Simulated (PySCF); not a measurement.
## Ionisation energy of Pu(93+) by level of theory

Pu(93+) 1s1 (2S) → Pu(94+) (bare nucleus), as a difference of total energies. Computed with PySCF 2.14 in an even-tempered Gaussian basis (15 s from 350 bohr⁻², ratio 2.2; 7 p from 530 bohr⁻², ratio 2.4; 4 d from 1600 bohr⁻², ratio 2.4; 3 f from 2400 bohr⁻², ratio 2.4; 3 g from 3600 bohr⁻², ratio 2.4), with no relativity, point nucleus. The calculations carry no spin-orbit coupling.

| method | ionisation energy (eV) | difference from reference (eV) |
| --- | --- | --- |
| UHF | 120219.9 | -18420.3 |
| LDA | 120108.4 | -18531.8 |
| PBE | 120203.3 | -18436.9 |
| PBE0 | 120207.4 | -18432.8 |
| r2SCAN | 120219.9 | -18420.3 |
| r2SCANh | 120219.9 | -18420.3 |
| BHandHLYP | 120216.3 | -18423.9 |

Reference: 138640.2 ± 2.5 eV (theoretical estimate listed by NIST; NIST Atomic Spectra Database, ionization energies).

The gap to the reference is mostly relativistic.
